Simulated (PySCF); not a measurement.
## NQR parameters of SMILES [SiH3]C[BH2-][SbH3+], CH10BSbSi

Bonds (- single, = double, # triple, : aromatic): Si1-C2 1.883 Å, C2-B3 1.600 Å, B3-Sb4 2.357 Å. Si1 carries H5, H6, H7; C2 carries H8, H9; B3 carries H10, H11; Sb4 carries H12, H13, H14. Formal charges: B3 -1, Sb4 +1.

[PySCF 2.14.0: field gradients with picture change; PBE0/pcJ-1 (dyall-v2z on Sb, pcJ-1 with s functions decontracted on Si), 2c X2C, spin–orbit coupling included (SNSO), no solvent, finite nuclei, structure from PBE0-D3(BJ)/def2-SVP]

Quadrupole moments (barn): 121Sb -0.543, 11B 0.04059.

Q: Give Vzz, the asymmetry η and eQq/h.

A: 
| nucleus | atoms | Vzz (au) | η | eQq/h (MHz) |
| --- | --- | --- | --- | --- |
| 121Sb | Sb4 | -3.439 | 0.01 | 438.8 |
| 11B | B3 | 0.346 | 0.00 | 3.30 |

Q: Where would the pure NQR of 121Sb at Sb4 lie?

A: I = 5/2 and η near 0: ν(±1/2 ↔ ±3/2) = 3/20 |eQq/h| = 66 MHz and ν(±3/2 ↔ ±5/2) = 132 MHz, for the free molecule; solids mostly lie some per cent lower.

Q: What do the heavy atoms' gradients become without picture change, and without relativity?

A: 
| atoms | with picture change | without | non-relativistic |
| --- | --- | --- | --- |
| Sb4 | -3.439 | -3.735 | -3.254 |

Vzz in au. Without picture change the untransformed operator acts on decoupled orbitals, whose amplitude near the nucleus is too large.

Time and hardware: of two timed runs behind this (inputs of 14 atoms), the shorter needed 77 s of wall time and the longer 5 min, on one thread of Arm Neoverse V1. The hosts were shared with other jobs.
